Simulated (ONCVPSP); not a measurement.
**Pseudopotential generation for tungsten (W): ONCV, PBE, non-relativistic.**

ONCVPSP 4.0.1 was run on this input:

```
# ATOM AND REFERENCE CONFIGURATION
# atsym  z   nc   nv     iexc    psfile
  W 74.00   11    3        4      upf
#
#   n    l    f
    1    0    2.00
    2    0    2.00
    2    1    6.00
    3    0    2.00
    3    1    6.00
    3    2   10.00
    4    0    2.00
    4    1    6.00
    4    2   10.00
    4    3   14.00
    5    0    2.00
    5    1    6.00
    5    2    4.00
    6    0    2.00
#
# PSEUDOPOTENTIAL AND OPTIMIZATION
# lmax
    2
#
#   l,   rc,      ep,       ncon, nbas, qcut
    0    2.30    0.00    4    7    3.60
    1    1.50    0.00    4    8    5.50
    2    2.75    0.00    4    9    4.70
#
# LOCAL POTENTIAL
# lloc, lpopt,  rc(5),   dvloc0
    4    5    1.00   -1.00
#
# VANDERBILT-KLEINMAN-BYLANDER PROJECTORs
# l, nproj, debl
    0    1    2.10
    1    2    2.90
    2    3    3.80
#
# MODEL CORE CHARGE
# icmod, fcfact, rcfact
    0    0.00    0.00
#
# LOG DERIVATIVE ANALYSIS
# epsh1, epsh2, depsh
   -3.00    5.00    0.02
#
# OUTPUT GRID
# rlmax, drl
    6.00    0.01
#
# TEST CONFIGURATIONS
# ncnf
    4
# nvcnf
#   n    l    f
    3
    5    1    6.00
    5    2    4.00
    6    0    1.00
#
    3
    5    1    6.00
    5    2    4.00
    6    0    0.00
#
    3
    5    1    6.00
    5    2    3.00
    6    0    0.00
#
    4
    5    1    6.00
    5    2    4.00
    6    0    1.00
    6    1    1.00
#
```

Command:

```bash
oncvpspnr.x < W.dat > W.out
```

Output (shortened: citation, most of the input echo, consistency checks and plot data are left out):

```
ONCVPSP  (Optimized Norm-Conservinng Vanderbilt PSeudopotential)
scalar-relativistic version 4.0.1

#   n    l    f        energy (Ha)
    1    0    2.00    -2.3427992E+03
    2    0    2.00    -3.8508286E+02
    2    1    6.00    -3.6911139E+02
    3    0    2.00    -8.7923027E+01
    3    1    6.00    -8.0521422E+01
    3    2   10.00    -6.6724371E+01
    4    0    2.00    -1.7611332E+01
    4    1    6.00    -1.4518581E+01
    4    2   10.00    -8.8842784E+00
    4    3   14.00    -1.5399173E+00
    5    0    2.00    -2.3899691E+00
    5    1    6.00    -1.4978921E+00
    5    2    4.00    -2.1333476E-01
    6    0    2.00    -1.7468578E-01

Reference configufation results
  iterations    28
  all-electron total energy (Ha)   -1.52911619D+04

Begin loop to  construct optimized pseudo wave functions
and semi-local pseudopoentials for all angular momenta

Calculating optimized projector #   1

 for l=   0

    Fraction of norm inside rc  0.144740
    Optimizing pswf for qcut=   3.59 a_B^-1,  ecut=   6.45 Ha

optimize: ERROR ps0norm > uunorm, code will stop
```

oncvpspnr.x prints “scalar-relativistic version” in its banner although the run is non-relativistic.

The run stopped because the continuity conditions at rc already need more norm inside rc than the all-electron wave has, so norm conservation cannot be met.

The run took about 0.33 s on one core of a shared server CPU.
